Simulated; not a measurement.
Computed with an electronic-structure code on PBE0-D4/def2-TZVP structures; ΔE is electronic, products minus reactants. CCSD(T)/CBS is the MP2 limit (def2-TZVPP, def2-QZVPP) plus CCSD(T) − MP2 in def2-TZVPP, frozen cores. One conformer a species, not always the lowest.

`N[Si@H](F)S[Si@@H](N)Cl` + `CBO` → `CBO[SiH](N)F` + `N[SiH](S)Cl`  (ligand exchange at the Si–S bond)

```csv
level,ΔE (kJ/mol)
CCSD(T)/def2-TZVPP,-44.0
CCSD/CBS(def2),-46.0
```

(1) What does CCSD(T)/CBS give? (Best estimate.)

Largest T1 diagnostic among the species: 0.012.

## Answers

(1) The program gave: -41.3 kJ/mol. The listed levels differ from it by -2.7, -4.7 kJ/mol.

From PBE to PBE0 (25 % exact exchange), in def2-TZVPP and without D4, ΔE moves by −3.9 kJ/mol. In def2-TZVPP, CCSD(T) changes the Hartree–Fock value by +23.2 kJ/mol (the triples alone add +4.7 kJ/mol) and MP2 changes it by +28.4 kJ/mol. The D4 term adds +12.2 kJ/mol with B3LYP and +6.9 kJ/mol with PBE0; it sums over pairs of atoms, weighted by their polarisabilities, and B3LYP, whose exchange is more repulsive, gets the larger term.

B3LYP here is the variant with VWN-RPA as its local correlation; programs differ in this.

CCSD(T)/CBS has its own doubt, a few kJ/mol and more with outer-core shells, so smaller differences from it don't rank the levels.

Wall times of runs on species here (8 to 13 atoms): PBE0-D4/def2-TZVPP single point (4 runs), 1.2 to 12 s each on 2 threads, plus one NVIDIA H100 GPU for 2 of the runs; PBE0-D4/def2-TZVP vibrational analysis (2 runs), 39 s to 2 min each on 2 threads. They ran on AMD EPYC 7R13 or Arm Neoverse V2 (where recorded). Some hosts and some GPUs were shared, and the program was a development build.
